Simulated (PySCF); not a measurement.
Isomers of C4H11NSi, mass 101.066 u with the commonest isotopes. Method: wB97X-D/def2-SVPD in PySCF (dipole) on a GFN2-xTB geometry, gas phase. One conformer each, none proved a minimum here; rigid rotors.

Problem. Order these by rotational constant B, smallest first.
A. `[CH3:1][N:2]1[CH2:3][CH2:4][CH2:5][SiH2:6]1` with C1–N2–C3–C4 -169°, N2–C3–C4–C5 -41°, C3–C4–C5–Si6 35°, C4–C5–Si6–N2 -17°
B. `[CH3:1][C@@H:2]1[CH2:3][CH2:4][NH:5][SiH2:6]1` with C1–C2–C3–C4 -162°, C2–C3–C4–N5 43°, C3–C4–N5–Si6 -29°, C4–N5–Si6–C2 6°
C. `[NH2:1][SiH2:2][CH:3]1[CH2:4][CH2:5][CH2:6]1` with H–N1–Si2–C3 -43° and 179°, N1–Si2–C3–C4 -62°, Si2–C3–C4–C5 -103°, C3–C4–C5–C6 -13°, C4–C5–C6–C3 13°, Si2–C3–C6–C5 104°

Solution. C (1791 MHz), B (2756 MHz), A (2824 MHz).

Problem. Order these by rotational constant A, largest first.
A. `[CH3:1][C@@H:2]1[CH2:3][CH2:4][NH:5][SiH2:6]1` with C1–C2–C3–C4 -162°, C2–C3–C4–N5 43°, C3–C4–N5–Si6 -29°, C4–N5–Si6–C2 6°
B. `[NH2:1][SiH2:2][CH:3]1[CH2:4][CH2:5][CH2:6]1` with H–N1–Si2–C3 -43° and 179°, N1–Si2–C3–C4 -62°, Si2–C3–C4–C5 -103°, C3–C4–C5–C6 -13°, C4–C5–C6–C3 13°, Si2–C3–C6–C5 104°
C. `[CH3:1][N:2]1[CH2:3][CH2:4][CH2:5][SiH2:6]1` with C1–N2–C3–C4 -169°, N2–C3–C4–C5 -41°, C3–C4–C5–Si6 35°, C4–C5–Si6–N2 -17°

Solution. B (5866 MHz), C (4210 MHz), A (4120 MHz).

Problem. Order these by out-of-plane moment Σ m c² = (Ia + Ib − Ic)/2, largest first.
A. `[CH3:1][C@@H:2]1[CH2:3][CH2:4][NH:5][SiH2:6]1` with C1–C2–C3–C4 -162°, C2–C3–C4–N5 43°, C3–C4–N5–Si6 -29°, C4–N5–Si6–C2 6°
B. `[NH2:1][SiH2:2][CH:3]1[CH2:4][CH2:5][CH2:6]1` with H–N1–Si2–C3 -43° and 179°, N1–Si2–C3–C4 -62°, Si2–C3–C4–C5 -103°, C3–C4–C5–C6 -13°, C4–C5–C6–C3 13°, Si2–C3–C6–C5 104°
C. `[CH3:1][N:2]1[CH2:3][CH2:4][CH2:5][SiH2:6]1` with C1–N2–C3–C4 -169°, N2–C3–C4–C5 -41°, C3–C4–C5–Si6 35°, C4–C5–Si6–N2 -17°

Solution. B (24.11 u·Å²), A (13.32 u·Å²), C (11.43 u·Å²).

```csv
SMILES,point group,Ia (u·Å²),Ib (u·Å²),Ic (u·Å²),κ,μa (D),μb (D),μc (D)
N[SiH2]C1CCC1,C1,86.16,282.10,320.05,-0.90,0.49,0.29,0.82
C[C@@H]1CCN[SiH2]1,C1,122.66,183.38,279.40,-0.18,0.45,0.57,0.48
CN1CCC[SiH2]1,C1,120.03,178.97,276.14,-0.17,0.01,0.63,0.21
```

Cost: 3 timed runs behind this (TDDFT wB97X-D/def2-SVPD; inputs of 17 atoms) needed 34 to 68 s of wall time each, on one thread of Arm Neoverse N1 (where recorded). Some hosts were shared, so the times are rough.
